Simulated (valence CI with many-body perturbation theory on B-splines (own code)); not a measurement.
From CI to CI+MBPT in Hs⁷⁶⁺

Calculated by relativistic CI+MBPT: four valence electrons over a frozen Dirac-Fock core [Ar] 3d10, a basis of 11 s, 11 p, 9 d, 7 f, 5 g, 2 h, 1 i functions for each j, with the one-electron correlation potential Σ1, the two-electron term Σ2, the three-electron term Σ3, Breit, model QED; selected CI, second order for the rest (own B-spline code, finite nucleus).

The last digits are not significant, and no measured levels were compared; by estimate large intervals hold to a few tenths of a per cent, small ones and those within an open d or f shell to about a per cent.

Each rung adds one term. CI alone is the Dirac-Coulomb CI over the frozen core; QED comes last and gives the full result, which names the levels. Energies are above (4s^2 4p1/2^2) J=0 on the same rung, in eV.

Levels are named by their leading jj configuration (3d3/2^4 stands for four electrons in 3d with j = 3/2), which in mixed levels can hold well under half, so a name can repeat and another be missing.

```
                 Level  CI alone
(4s^2 4p1/2 4p3/2) J=1     769.0
(4s^2 4p1/2 4p3/2) J=2     776.0
(4s 4p1/2^2 4p3/2) J=2     968.2
(4s 4p1/2^2 4p3/2) J=1     992.3
(4s^2 4p1/2 4d3/2) J=2    1050.9
(4s^2 4p1/2 4d3/2) J=1    1085.8
(4s^2 4p1/2 4d5/2) J=2    1212.8
(4s^2 4p1/2 4d5/2) J=3    1215.3
(4s 4p1/2^2 4d3/2) J=1    1251.9
(4s 4p1/2^2 4d3/2) J=2    1259.4
(4s 4p1/2^2 4d5/2) J=3    1409.7
(4s 4p1/2^2 4d5/2) J=2    1423.5
(4s^2 4p1/2 4f5/2) J=3    1508.4
(4s^2 4p1/2 4f5/2) J=2    1518.9
    (4s^2 4p3/2^2) J=2    1551.8
(4s^2 4p1/2 4f7/2) J=3    1562.0
```

Question: What do these energies become with core correlation, Breit and QED?

Answer: (4s^2 4p1/2 4p3/2) J=1 762.1 (-6.90); (4s^2 4p1/2 4p3/2) J=2 768.8 (-7.18); (4s 4p1/2^2 4p3/2) J=2 960.8 (-7.38); (4s 4p1/2^2 4p3/2) J=1 984.3 (-8.06); (4s^2 4p1/2 4d3/2) J=2 1041.0 (-9.84); (4s^2 4p1/2 4d3/2) J=1 1074.7 (-11.07); (4s^2 4p1/2 4d5/2) J=2 1200.8 (-12.03); (4s^2 4p1/2 4d5/2) J=3 1203.1 (-12.21); (4s 4p1/2^2 4d3/2) J=1 1242.0 (-9.91); (4s 4p1/2^2 4d3/2) J=2 1249.2 (-10.19); (4s 4p1/2^2 4d5/2) J=3 1397.2 (-12.43); (4s 4p1/2^2 4d5/2) J=2 1411.1 (-12.45); (4s^2 4p1/2 4f5/2) J=3 1494.5 (-13.88); (4s^2 4p1/2 4f5/2) J=2 1505.3 (-13.62); (4s^2 4p3/2^2) J=2 1537.9 (-13.96); (4s^2 4p1/2 4f7/2) J=3 1547.2 (-14.74).

Question: How does the ionisation energy move along the ladder, and which term matters most?

Answer: CI alone 6855.1, + Σ1 6857.7, + Σ2 6858.7, + Σ3 6858.5, + Breit 6843.7, + QED 6842.3 eV. The largest step is Breit, -14.8 eV. NIST lists 6840 ± 110 eV (theoretical).

The run behind this needed 6.1 min (wall time) on one thread of Arm Neoverse N1. The host was shared with other jobs, which can slow a run.
